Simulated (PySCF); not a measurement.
water (H2O), singlet, at the geometry optimised at the base level. Base run: HF/STO-3G, frequencies in PySCF.

PySCF was given this input:
```python
from pyscf import gto, scf
from pyscf.hessian import thermo

mol = gto.Mole()
mol.atom = '''
    O     0.01069225    0.00230614    0.12668961
    H    -0.05996394    0.74855936   -0.51910126
    H    -0.02557410   -0.76700850   -0.49441565
'''
mol.basis = 'sto-3g'
mol.verbose = 3
mol.build()

mf = scf.RHF(mol)
mf.kernel()
hess = mf.Hessian().kernel()
freq = thermo.harmonic_analysis(mf.mol, hess)
print('frequencies / cm-1', freq['freq_wavenumber'].round(1))
th = thermo.thermo(mf, freq['freq_au'], 298.15, 101325)
thermo.dump_thermo(mf.mol, th)
```

Variants of this job, named by their change:

```csv
change,"lowest frequency (cm⁻¹, imaginary negative)",highest frequency (cm⁻¹),ZPE (kcal/mol),G - E (kcal/mol),S (cal/mol/K),symmetry number
base,2170,4391,15.30,4.17,45.3,2
temperature (K) = 400,2170,4391,15.30,-0.57,47.6,2
"geometry = the start, not optimised at this level",2000,4776,16.05,4.99,45.0,2
temperature (K) = 1000,2170,4391,15.30,-31.75,55.3,2
"basis, same geometry = cc-pVDZ",[?],[?],[?],[?],45.3,2
pressure (Pa) = 100,2170,4391,15.30,0.07,59.0,2
"geometry = optimised, then displaced by 0.05 Å",1953,5582,17.42,6.01,46.2,1
isotope = D at atom 2,1901,4276,13.25,-,-,-
rotations projected out = off,-1,4391,15.31,-0.62,65.3,2
```

**Question.** Fill in the missing entries.

**Answer.** 
- basis, same geometry = cc-pVDZ, lowest frequency (cm⁻¹, imaginary negative): 1890
- basis, same geometry = cc-pVDZ, highest frequency (cm⁻¹): 3618
- basis, same geometry = cc-pVDZ, ZPE (kcal/mol): 12.96
- basis, same geometry = cc-pVDZ, G - E (kcal/mol): 1.83

Harmonic values, unscaled, for an ideal gas; the base geometry was optimised at the base level, and rows that don't name a geometry use it.
